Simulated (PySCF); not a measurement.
Isomers of C4H5F3S, one GFN2-xTB conformer each. Single-point energies are computed at PBE0/pcSseg-1 (PySCF, gas phase, no added dispersion term), electronic only.

Question: Rank them by PBE0/pcSseg-1 energy, lowest first (kcal/mol).
A. `[F:1][C:2]([F:3])([F:4])[S:5][CH:6]1[CH2:7][CH2:8]1` with C2–S5–C6–C7 -77°
B. `C[C@@]1(C(F)(F)F)CS1`

Answer: B (0.0), A (17.9).

GFN2-xTB itself gives, in the same order: 0.0, 15.1. Both levels put the same isomer lowest.

Question: Which frontier levels, dipoles and rotational constants go with these structures?

Answer: 
| SMILES | HOMO (eV, PBE0/pcSseg-1) | LUMO (eV) | dipole (D) | A, B, C (MHz) |
| --- | --- | --- | --- | --- |
| C[C@@]1(C(F)(F)F)CS1 | -7.09 | -0.30 | 2.56 | 2582, 1472, 1310 |
| FC(F)(F)SC1CC1 | -7.47 | 0.14 | 2.43 | 3403, 1164, 1066 |

Run times: of two timed runs behind this (PBE0/pcSseg-1 NMR shielding; inputs of 13 atoms), the shorter took 19 s of wall time and the longer 39 s, on one thread of Arm Neoverse N1 (where recorded). Some hosts were shared with other jobs.
